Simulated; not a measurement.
All-electron atom: Pu82+ in [Ne] 3s2 (the NIST ground configuration). Method: Dirac Kohn-Sham, PBE, spin-unpolarised, spherical densities, finite nucleus; Fermi nuclear charge, rms radius 5.8948 fm; computed with a radial shooting solver on a logarithmic mesh with Libxc functionals.

Normalised radial functions P(r) = r R(r) (large component), r in bohr:

```
   r/bohr * 3s1/2 (the largest magnitude, 3.09, reaches the edge; | marks zero)
 0.000534                             |   *
0.0007354                             |    *
 0.001013                             |     *
 0.001384                             |      *
 0.001905                             |       *
 0.002624                             |        *
 0.003613                             |         *
 0.004976                             |          *
 0.006798                             |         *
 0.009362                             |       *
  0.01289                             |  *
  0.01775                         *   |
  0.02445                  *          |
  0.03367             *               |
    0.046               *             |
  0.06335                            *|
  0.08724                             |                *
   0.1201                             |                          *
   0.1654                             |                     *
    0.226                             |         *
   0.3113                             | *
   0.4286                             *
```

3s1/2: eigenvalue -12622.6 eV, 2 radial nodes at r = 0.0150, 0.0648 bohr, <r> = 0.132 bohr, 90 % of the charge inside 0.194 bohr.

The calculation behind this took 0.04 s on one thread (processor not recorded).
